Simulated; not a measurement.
Task: The mean radii <r> (bohr) of the occupied orbitals of an atom or ion are listed with their occupations. Method: Dirac Kohn-Sham, BLYP, spin-unpolarised, spherical densities, finite nucleus; Fermi nuclear charge, rms radius of each element as measured or else 0.836 A^(1/3) + 0.57 fm; computed with a radial shooting solver on a logarithmic mesh with Libxc functionals.

| orbital | occ. | <r> |
|---|---|---|
| 1s1/2 | 2 | 0.01281 |
| 2s1/2 | 2 | 0.05290 |
| 2p1/2 | 2 | 0.04254 |
| 2p3/2 | 4 | 0.05333 |
| 3s1/2 | 2 | 0.1379 |
| 3p1/2 | 2 | 0.1291 |
| 3p3/2 | 4 | 0.1485 |
| 3d3/2 | 4 | 0.1277 |
| 3d5/2 | 6 | 0.1333 |
| 4s1/2 | 2 | 0.2978 |
| 4p1/2 | 2 | 0.2951 |
| 4p3/2 | 4 | 0.3321 |
| 4d3/2 | 4 | 0.3264 |
| 4d5/2 | 6 | 0.3372 |
| 4f5/2 | 6 | 0.3206 |
| 4f7/2 | 8 | 0.3256 |
| 5s1/2 | 2 | 0.5935 |
| 5p1/2 | 2 | 0.6082 |
| 5p3/2 | 4 | 0.6711 |
| 5d3/2 | 4 | 0.7092 |
| 5d5/2 | 1 | 0.7266 |

Name the element and its charge. Open shells, if any, fill j = l - 1/2 first.

Result: Z = 96, curium, charge +23: Cm23+ in [Xe] 4f14 5d5. The 1s radius gives Z: for a bare nucleus <r> = (2 gamma + 1)/(2Z) with gamma = sqrt(1 - (Z/c)^2), 0.01264 bohr for Z = 96, and screening makes it slightly larger (0.01281 here). The occupations add up to 73, and the charge is Z minus that.

The run behind this took 0.2 s on one thread (processor not recorded).
